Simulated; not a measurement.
A set of 12 reactions (substitution), with CCSD(T)/CBS values in kJ/mol:

```tsv
reaction	ΔE
`CC(C)=O` + `OB(F)F` → `CC(=O)OB(F)F` + CH₄	-7.8
`CC1N[SiH2]1` + NH₃ → `NC1N[SiH2]1` + CH₄	20.9
`[CH3][GeH]([CH3])[Cl]` + `[F][Al]([Cl])[SeH]` → `C[Se][Al]([F])[Cl]` + `[CH3][GeH2][Cl]`	50.6
`CNC(N)=S` + `NC[TeH]` → `CNC[TeH]` + `NC(N)=S`	1.8
`C[O][Ge][S]C` + `FC1BN1` → `CN1BC1F` + `C[O][Ge][SH]`	1.4
`C=CCN([SiH3])C=C` + H₂S → `C=CS` + `C=CCN[SiH3]`	14.1
`C[NH][Al]([NH2])[OH]` + `C[SiH2]O` → `CO[SiH2]C` + `[NH2][Al]([NH2])[OH]`	9.7
`CC(=N)Cl` + `C=N` → `C=NC(C)=N` + HCl	-14.4
`FCCl` + H₂Te → `ClC[TeH]` + H–F	-44.7
`CO[AsH2]` + `OCS` → `COCS` + `O[AsH2]`	-16.1
`F/C(S)=C\[SiH3]` + NH₃ → `N/C(F)=C/[SiH3]` + H₂S	-16.0
`OCO[SiH2]S` + `N[SiH3]` → `OCN[SiH3]` + `O[SiH2]S`	-5.0
```

Program: an electronic-structure code. Geometries: PBE0-D4/def2-TZVP. ΔE: electronic, gas phase. CCSD(T)/CBS adds triple-zeta CCSD(T) − MP2 to the extrapolated MP2 energy (def2 sets, frozen cores). This one scheme is used for every species. Double bonds are as drawn, so ΔE can hold a change between cis and trans. Functionals use def2-TZVPP. B3LYP here is the variant with VWN-RPA as its local correlation; programs differ in this. def2 core potentials past Kr. For As, Ge, Se, Te outer-core shells are correlated without core-valence functions, which leaves a few kJ/mol of doubt a bond. Scalar relativity is left out up to krypton. One conformer a species, not always the lowest.

(1) Give the mean, mean absolute and largest difference (level minus CCSD(T)/CBS, kJ/mol) for: PBE0-D4, B3LYP-D4, ωB97M-V, B2PLYP, PBE, r2SCAN, B3LYP, HF/def2-TZVPP, MP2/def2-TZVPP, SCS-MP2/def2-TZVPP, CCSD/def2-TZVPP, CCSD(T)/def2-TZVPP, HF/def2-QZVPP, MP2/CBS(def2). (An estimate is asked.)

The largest T1 diagnostic in the set is 0.016, for `NC(N)=S` (customary mark 0.02).

CCSD(T)/CBS is a level of theory with its own doubt, and the functionals carry their triple-zeta basis error, so these figures describe this set and don't rank the functionals.

## Answers

(1) The program gave:
```tsv
level	mean	mean absolute	largest
PBE0-D4	-0.5	3.7	16.4
B3LYP-D4	-0.8	5.1	19.3
ωB97M-V	0.3	4.0	20.0
B2PLYP	-0.7	4.2	18.2
PBE	-0.8	6.0	23.1
r2SCAN	-0.5	5.6	24.5
B3LYP	-1.2	6.8	28.7
HF/def2-TZVPP	-1.9	9.5	38.7
MP2/def2-TZVPP	-0.2	1.8	5.3
SCS-MP2/def2-TZVPP	-0.4	1.6	5.6
CCSD/def2-TZVPP	0.1	3.2	14.8
CCSD(T)/def2-TZVPP	0.2	2.6	11.3
HF/def2-QZVPP	-2.1	9.5	37.8
MP2/CBS(def2)	-0.5	2.6	-15.1
```

Wall-clock times of runs on species here (2 to 18 atoms): PBE0-D4/def2-TZVPP single point (45 runs), 0.15 to 9.6 s each on 2 to 4 threads, plus one NVIDIA H100 GPU for one of the runs; wB97M-V/def2-TZVPP single point (45 runs), 0.55 to 32 s each on 2 to 4 threads, plus one NVIDIA H100 GPU for one of the runs; MP2/def2-QZVPP single point (31 runs), 6.5 to 66 s each on 2 to 4 threads, plus one NVIDIA H100 GPU for one of the runs; PBE0-D4/def2-TZVP vibrational analysis (38 runs), 1.2 s to 9.2 min each on 2 to 4 threads. They ran on various AMD EPYC, Arm Neoverse and Intel Xeon processors (where recorded). Some hosts and some GPUs were shared, and the program was a development build.
